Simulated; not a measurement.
Pu LII, configuration [Kr] 4d7.

Calculated with a radial shooting solver on a logarithmic mesh with Libxc functionals: non-relativistic Kohn-Sham, LB94 model potential, spin-polarised, spherical densities, point nucleus; open shells are filled with parallel spins first (spin-orbit coupling, left out, can overturn this in heavy ions); relativity is left out, which matters for an element this heavy.

Energy parts (Ry):
part                    energy
kinetic             50378.9453
electron-nucleus  -110628.1713
Hartree             10600.6011
(The LB94 potential has no energy functional, so no total or exchange-correlation energy is given.)

Orbitals (lengths in bohr, moments of r in powers of bohr):
| orbital | occ. | eigenvalue (Ry) | <r^4> |
|---|---|---|---|
| 1s up | 1 | -7926.724 | 2.995e-07 |
| 1s down | 1 | -7926.743 | 2.995e-07 |
| 2s up | 1 | -1537.729 | 0.00004656 |
| 2s down | 1 | -1537.558 | 0.00004654 |
| 2p up | 3 | -1495.518 | 0.00002879 |
| 2p down | 3 | -1495.428 | 0.00002878 |
| 3s up | 1 | -525.9213 | 0.001397 |
| 3s down | 1 | -525.9320 | 0.001396 |
| 3p up | 3 | -505.7174 | 0.001202 |
| 3p down | 3 | -505.6707 | 0.001202 |
| 3d up | 5 | -468.2532 | 0.0007547 |
| 3d down | 5 | -468.0615 | 0.0007555 |
| 4s up | 1 | -247.1119 | 0.01948 |
| 4s down | 1 | -246.5643 | 0.01950 |
| 4p up | 3 | -237.7418 | 0.01896 |
| 4p down | 3 | -237.2040 | 0.01897 |
| 4d up | 5 | -220.9102 | 0.01704 |
| 4d down | 2 | -220.4342 | 0.01703 |

The highest occupied level is 4d down at -2999.2 eV. For comparison, the ionisation energy in NIST's Atomic Spectra Database is 2997 eV (theoretical). In exact Kohn-Sham theory the highest level is minus the ionisation energy; the functional's error, spin-orbit coupling or QED terms that a run lacks, the filling of open shells and the uncertainty of a tabulated value can all part the two. The spin density at the nucleus is -1.454 e/bohr^3 (1s 0.873, 2s -8.599, 3s 7.854, 4s -1.582). Spin moment in Bohr magnetons: 3. Summed over all electrons, <r^2> = 2.170 bohr^2, which gives a Langevin (diamagnetic) susceptibility term of -1.72 x 10^-6 cm^3/mol. The density falls to 0.001 e/bohr^3 at r = 0.87 bohr.

The calculation behind this needed 0.28 s on one thread (processor not recorded).
